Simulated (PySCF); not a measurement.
## Computed properties of C₂H₇ClSi, SMILES Cl[SiH](C)C

Si(H)(Cl)(Me)2 (C2H7ClSi), SMILES C[SiH](C)Cl. The structure is a stationary point at B3LYP-D3(BJ)/def2-SVP. One conformer was computed; it need not be the lowest. All values are computed for the isolated molecule unless a solvent is named; none is compared with measurement here.

**Structure.** The optimised structure has Cs symmetry. All 27 harmonic modes at B3LYP-D3(BJ)/def2-SVP (PySCF) are real, so it is a minimum. With heavy atoms numbered as in [SiH:1]([CH3:2])([CH3:3])[Cl:4], the shortest bond between them is Si1–C3 at 1.873 Å and the longest Si1–Cl4 at 2.096 Å.

**Vibrations.** The strongest infrared lines (harmonic, unscaled, degenerate partners summed) lie at 903 cm⁻¹ (182 km/mol, H 75 %, C 14 %, Si 11 %), 2227 cm⁻¹ (136 km/mol, H 97 %), 913 cm⁻¹ (133 km/mol, H 80 %, C 11 %, Si 10 %). The softest mode is at 158 cm⁻¹ and the zero-point energy is 52.5 kcal/mol.

**Electronic structure.** PBE0/def2-TZVP (PySCF) places the frontier levels at -8.51 and 0.86 eV, a gap of 9.37 eV, and gives a dipole moment of 2.16 D and a mean polarisability of 61.9 bohr³. PBE/def2-TZVP (PySCF) at the same geometry gives -7.16 and -0.07 eV, so its gap is 2.28 eV narrower. An orbital gap is neither the optical nor the fundamental gap.

**Excitations.** TDA-PBE0/def2-SVPD (PySCF) has S1 at 7.72 eV (161 nm, f = 0.006, weak); the most intense of the 10 singlets computed lies at 8.89 eV (f = 0.10). T1 (TDA) is at 7.25 eV, 0.47 eV under S1. TDA-PBE/def2-SVPD (PySCF) puts S1 at 7.05 eV. No vertical singlet excitation falls in the visible range (under 3.1 eV).

**NMR.** GIAO shifts at B3LYP/pcSseg-1 (PySCF) (non-relativistic, atoms alike by connectivity averaged): ¹³C at 5.3 ppm against TMS; ¹H from 0.7 to 5.4 ppm against TMS; ²⁹Si at 22.2 ppm against TMS. Without spin–orbit terms, shifts of atoms bonded to Cl or Br come out too high.

**Solvation.** SMD-B3LYP/def2-SVP (PySCF) gives 1.2 kcal/mol in water, -2.5 kcal/mol in toluene, -2.7 kcal/mol in acetonitrile (1 M in both phases, gas-phase geometry).
